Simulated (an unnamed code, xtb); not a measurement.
# C2HBSe: which of two isomers lies lower

We compare X, `[CH+]=[B-]=C=[Se]`, a singlet, with Y, `B=C=C=[Se]`, a singlet. Both are isolated molecules in the gas phase, relaxed with BLYP-D3(BJ)/def2-SVP.

X (Å):

```yaml
atoms:
  - { symbol: C, position_ang: [0.0000, 0.0000, -1.5050] }
  - { symbol: C, position_ang: [0.0000, 0.0000, 1.2739] }
  - { symbol: B, position_ang: [0.0000, 0.0000, -0.1518] }
  - { symbol: Se, position_ang: [0.0000, 0.0000, 2.9744] }
  - { symbol: H, position_ang: [0.0000, 0.0000, -2.5916] }
```

Y (Å):

```yaml
atoms:
  - { symbol: C, position_ang: [0.0000, 0.0000, -0.0752] }
  - { symbol: C, position_ang: [0.0000, 0.0000, 1.2193] }
  - { symbol: B, position_ang: [0.0000, 0.0000, -1.4483] }
  - { symbol: Se, position_ang: [0.0000, 0.0000, 2.9382] }
  - { symbol: H, position_ang: [0.0000, 0.0000, -2.6340] }
```

**Question.** Which of the two would you expect CCSD(T)/def2-TZVPP electronic energies to favour?

**Answer.** Structure Y; the calculation gives E(Y) − E(X) = −29.6 kcal/mol.

Level by level:

```csv
level,geometry,E(Y) − E(X) (kcal/mol),departure from the last row (kcal/mol),"job, with rough time for the two"
GFN2-xTB,GFN2-xTB,−47.5,−17.9,optimisation
HF/STO-3G,GFN2-xTB,−58.7,−29.1,"single point, 11 s"
r2SCAN-D4/def2-SVP,GFN2-xTB,−33.0,−3.3,"single point, 7.5 s"
BLYP-D3(BJ)/def2-SVP,BLYP-D3(BJ)/def2-SVP,−29.8,−0.2,"optimisation, 39 s"
HF/def2-TZVPP,BLYP-D3(BJ)/def2-SVP,−55.7,−26.1,part of the CCSD(T) run
MP2/def2-TZVPP,BLYP-D3(BJ)/def2-SVP,−23.4,+6.3,part of the CCSD(T) run
CCSD(T)/def2-TZVPP,BLYP-D3(BJ)/def2-SVP,−29.6,,"single point, 4.1 min"
```

As drawn, Y has 1 C=C, 1 B–H in place of 1 C=B, 1 C–H.

The levels shown agree on the order. The largest departure from CCSD(T)/def2-TZVPP is that of HF/STO-3G, 29.1 kcal/mol.

With harmonic frequencies from BLYP-D3(BJ)/def2-SVP (ideal gas, rigid rotor, one conformer each, 298.15 K, 1 atm): the zero-point term adds −0.2 kcal/mol; ΔH is −30.0 and ΔG −29.6 kcal/mol.

The T1 diagnostic of structures X and Y is large, so the coupled-cluster value is less sure. The correlated steps freeze 12 core orbitals; the filled d shell of Se is correlated, in a basis made for valence electrons. Codes used: unnamed code, xtb 6.7.1; the last row on 1 thread of Intel(R) Xeon(R) Processor @ 2.50GHz (Skylake/Cascade Lake) on a shared host.

Wall-clock times with 5 atoms in the input: unnamed code (10 runs), 1.4 s to 3.4 min each. They ran on one thread of Intel Xeon at 2.5 GHz (Skylake/Cascade Lake). The machines were shared, so the times are rough. The unnamed code was a development build.
